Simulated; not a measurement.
Valence configurations of neutral francium (all share [Rn]). Calculated with a radial shooting solver on a logarithmic mesh with Libxc functionals: scalar-relativistic Kohn-Sham, PBE, spin-polarised, spherical densities, finite nucleus; open shells are filled with parallel spins first (spin-orbit coupling, left out, can overturn this in heavy ions); Fermi nuclear charge, rms radius 5.6951 fm. Energies are relative to 7s1; eigenvalues in eV for spin up.

| valence | E (eV) | moment (Bohr magnetons) | e(6d) | e(7p) | e(7s) |
|---|---|---|---|---|---|
| 7s1 | 0.000 | 1 | - | - | -2.354 |
| 7p1 | 1.623 | 1 | - | -1.407 | - |
| 6d1 | 1.961 | 1 | -0.672 | - | - |

NIST lists [Rn] 7s1 as the ground configuration; this level of theory agrees among the configurations tried. The energies are those of spherical high-spin densities, not of single terms. No valid solution was reached for [Rn] 5f0.5 7s0.5; [Rn] 5f1.

Run times: 5 timed runs behind this (2 unconverged or failed) lasted 0.3 to 3 s of wall time each (median 0.35 s), on one thread (processor not recorded).
